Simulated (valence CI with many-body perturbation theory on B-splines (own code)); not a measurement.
**Sensitivity of CI+MBPT for Rf72+**

Computed by relativistic CI+MBPT: four valence electrons over a frozen Dirac-Fock core [Ar] 3d10, a basis of 6 s, 6 p, 5 d, 3 f, 1 g functions for each j, with the one-electron correlation potential Σ1 (screened to all orders), the two-electron term Σ2, the three-electron term Σ3, Breit, model QED; selected single and double excitations, second order for the rest, scaled by the run's own slope (own B-spline code, finite nucleus).

No measured spectrum was set against this ion. As an estimate, large intervals hold to a few tenths of a per cent, small ones and those within an open d or f shell to about a per cent.

The reference run has the lowest level (4s^2 4p1/2^2) J=0 and an ionisation energy of 6101.37 eV. Its largest variational space holds 10000 state functions.

Levels are named by their leading jj configuration (3d3/2^4 stands for four electrons in 3d with j = 3/2), which in mixed levels can hold well under half, so a name can repeat and another be missing.

Changed runs:
A. Davidson tolerance 2e-05 → 0.001
B. three-electron term on → off
C. screening of Σ1 on → off
D. logarithmic knot step 0.27 → 1.1 (bad on purpose)

Excitation energies of the reference run in cm⁻¹, and shifts in cm⁻¹:

```csv
Level,Reference,A,B,C,D
(4s^2 4p1/2 4p3/2) J=1,4928790,0,-226,+248,+7123
(4s^2 4p1/2 4p3/2) J=2,4981460,0,-107,+248,+7096
(4s 4p1/2^2 4p3/2) J=2,6426330,0,-504,+185,+276
(4s 4p1/2^2 4p3/2) J=1,6608560,0,-262,+184,+417
(4s^2 4p1/2 4d3/2) J=2,7052810,0,-362,+143,+3904
(4s^2 4p1/2 4d3/2) J=1,7310560,0,+92,+147,+3698
(4s^2 4p1/2 4d5/2) J=2,8137060,0,-195,+234,+3884
(4s^2 4p1/2 4d5/2) J=3,8154110,0,-115,+234,+3914
(4s 4p1/2^2 4d3/2) J=1,8566980,0,-559,+80,-2951
(4s 4p1/2^2 4d3/2) J=2,8622010,0,-411,+81,-2950
(4s 4p1/2^2 4d5/2) J=3,9616600,0,-545,+174,-2865
(4s 4p1/2^2 4d5/2) J=2,9722870,0,-169,+172,-2933
Ionisation energy (eV),6101.37,0,+0.20,+0.09,+0.48
```

No effect on these energies: A.

Timing: 4 timed runs behind this needed 11 to 16 s of wall time each, on one thread of AMD EPYC 9R45 (Zen 5). The hosts were shared with other jobs.
